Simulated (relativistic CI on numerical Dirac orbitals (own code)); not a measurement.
## One change at a time: Ts⁹⁵⁺

Base calculation: Dirac-Coulomb-Breit CI, KLI orbitals optimised for each configuration, a model potential for QED, unscaled Slater integrals.

CI space (outside the closed core [Ne]): 3s²3p⁶3d⁴, 3s²3p⁵3d⁵, 3s²3p⁴3d⁶, 3s3p⁶3d⁵, 3p⁶3d⁶, 3s²3p⁶3d³4s, 3s3p⁵3d⁶, 3s²3p⁶3d³4p, 3s²3p⁶3d³4d, 3s²3p⁴3d⁵4s, 3s²3p⁵3d⁴4s, 3s²3p⁶3d³4f, 3s²3p⁶3d²4s², 3s²3p⁴3d⁵4p, 3s²3p⁶3d²4s4p, 3s²3p⁵3d⁴4p, 3s²3p⁶3d²4s4d, 3s²3p⁵3d³4s², 3s²3p⁶3d³5s, 3s²3p⁶3d²4p², 3s²3p⁶3d³5p, 3s²3p⁶3d²4p4d, 3s²3p⁵3d³4s4p, 3s3p⁶3d⁴4s, 3s²3p⁶3d³5d, 3s²3p⁶3d³5g, 3s²3p⁶3d³6s, 3s3p⁶3d³4s². Levels of other configurations are missing.

The lowest level and the first level of each name with at least 55 % of one term (blank where a level has no safe partner in the second run):

| Level | Base (eV) | Shift (eV) |
| --- | --- | --- |
| 3s²3p⁶3d⁴ ³P0 | 0.00 | 0.00 |
| 3s²3p⁶3d⁴ ⁵D2 | 1213.05 | -2.20 |
| 3s²3p⁶3d⁴ ⁵D0 | 1216.18 | -2.19 |
| 3s²3p⁶3d⁴ ³H5 | 1222.84 | -2.20 |
| 3s²3p⁶3d⁴ ¹I6 | 1224.45 | -2.20 |
| 3s²3p⁶3d⁴ ³F4 | 1280.16 | -2.19 |
| 3s²3p⁶3d⁴ ¹S0 | 1345.29 | -2.17 |
| 3s²3p⁶3d⁴ ³H6 | 1841.27 | -3.30 |
| 3s²3p⁶3d⁴ ³G5 | 1843.68 | -3.30 |
| 3s²3p⁵3d⁵ ³P°0 | 1852.83 | +5.10 |

At this charge energies of transitions that change n are usually good to better than 1 %, and those within a shell (Δn = 0) to a few per cent.

(1) One thing was changed in a second run, which moved the levels as shown. Which?
A. Breit term removed
B. configuration mixing switched off
C. only the first configuration
D. QED terms removed

## Answers

(1) D. QED terms removed. QED shifts follow the density of s (and p1/2) electrons at the nucleus, so configurations move by their count of such electrons; where none moves, the smaller shifts of p3/2 electrons and of j = l + 1/2 against j = l − 1/2 set the pattern.

LS names give the leading component of a level, which can be under half, so a name can repeat, a term be missing and a line seem to break the LS rules.

Run times: of two timed runs behind this, the shorter needed 19 s of wall time and the longer 23 s, on one thread (processor not recorded).
